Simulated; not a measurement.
A set of 12 reactions (hydrogenolysis), with CCSD(T)/CBS values in kJ/mol:

```csv
reaction,ΔE
`F[BH][GaH][F]` + H₂ → `[BH2][GaH][F]` + H–F,108.7
`N=[CH][AlH][OH]` + H₂ → `N=[CH][AlH2]` + H₂O,125.9
`O=C(F)C(F)(F)F` + H₂ → `O=CF` + `FC(F)F`,-80.1
`Cl[SiH2][SbH2]` + H₂ → `[SiH3][SbH2]` + HCl,71.8
`ClC[SiH](Cl)I` + H₂ → `Cl[SiH2]I` + `CCl`,-17.8
`[SiH3]/C=C\[SiH2]Cl` + H₂ → `C=C[SiH2]Cl` + SiH₄,-31.7
`BN1[SiH2]C1F` + H₂ → `BN1C[SiH2]1` + H–F,-103.4
`O/C(S)=[CH]/[AlH2]` + H₂ → `O/C=[CH]\[AlH2]` + H₂S,-59.0
`B[Se]C(C)O` + H₂ → `B[SeH]` + `CCO`,-42.2
`OB(Cl)O[SiH3]` + H₂ → `[SiH3]OBCl` + H₂O,102.0
`OBSCO` + H₂ → `CSBO` + H₂O,-101.9
`CO[Si](C)(N)O` + H₂ → `C[SiH](N)O` + CH₃OH,101.1
```

Computed with an electronic-structure code on PBE0-D4/def2-TZVP structures; ΔE is electronic, products minus reactants. CCSD(T)/CBS is the MP2 limit (def2-TZVPP, def2-QZVPP) plus CCSD(T) − MP2 in def2-TZVPP, frozen cores. This one scheme is used for every species. Double bonds are as drawn, so ΔE can hold a change between cis and trans. DFT in def2-TZVPP. def2 core potentials past Kr. For Ga, I, Sb, Se outer-core shells are correlated without core-valence functions, which leaves a few kJ/mol of doubt a bond. Scalar relativity is left out up to krypton. One conformer a species, not always the lowest.

Q: Give the mean, mean absolute and largest difference (level minus CCSD(T)/CBS, kJ/mol) for: PBE-D4, r2SCAN-D4, PBE0-D4, ωB97M-V, B2PLYP, r2SCAN, HF/def2-TZVPP, SCS-MP2/def2-TZVPP, CCSD/def2-TZVPP, CCSD(T)/def2-TZVPP, SCS-MP2/def2-QZVPP, HF/CBS(def2), MP2/CBS(def2), CCSD/CBS(def2). (Best estimate.)

A: Computed: 
| level | mean | mean absolute | largest |
| --- | --- | --- | --- |
| PBE-D4 | 5.9 | 7.2 | 17.6 |
| r2SCAN-D4 | 7.9 | 7.9 | 17.4 |
| PBE0-D4 | 0.8 | 3.7 | 8.5 |
| ωB97M-V | 2.8 | 4.3 | 12.3 |
| B2PLYP | -1.7 | 6.2 | -11.0 |
| r2SCAN | 6.4 | 7.1 | 17.1 |
| HF/def2-TZVPP | -17.5 | 18.3 | -41.4 |
| SCS-MP2/def2-TZVPP | -0.3 | 2.5 | -4.6 |
| CCSD/def2-TZVPP | -5.4 | 5.7 | -11.4 |
| CCSD(T)/def2-TZVPP | -0.8 | 2.8 | -7.5 |
| SCS-MP2/def2-QZVPP | 0.0 | 1.8 | -3.9 |
| HF/CBS(def2) | -17.7 | 18.3 | -42.0 |
| MP2/CBS(def2) | 4.7 | 6.0 | 11.2 |
| CCSD/CBS(def2) | -4.7 | 4.7 | -9.0 |

The largest T1 diagnostic in the set is 0.016, for `O=CF` (customary mark 0.02).

CCSD(T)/CBS is a level of theory with its own doubt, and the functionals carry their triple-zeta basis error, so these figures describe this set and don't rank the functionals.

Wall times of runs on species here (2 to 15 atoms): PBE-D4/def2-TZVPP single point (34 runs), 0.1 to 4.7 s each on 2 to 4 threads, plus one NVIDIA H100 GPU for one of the runs; B97M-V/def2-TZVPP single point (28 runs), 0.15 to 13 s each on 2 to 4 threads; MP2/def2-QZVPP single point (21 runs), 5.5 to 34 s each on 2 to 4 threads, plus one NVIDIA H100 GPU for one of the runs; PBE0-D4/def2-TZVP vibrational analysis (28 runs), 0.15 s to 3.2 min each on 2 to 4 threads. They ran on various AMD EPYC, Arm Neoverse and Intel Xeon processors (where recorded). Some hosts and some GPUs were shared, and the program was a development build.
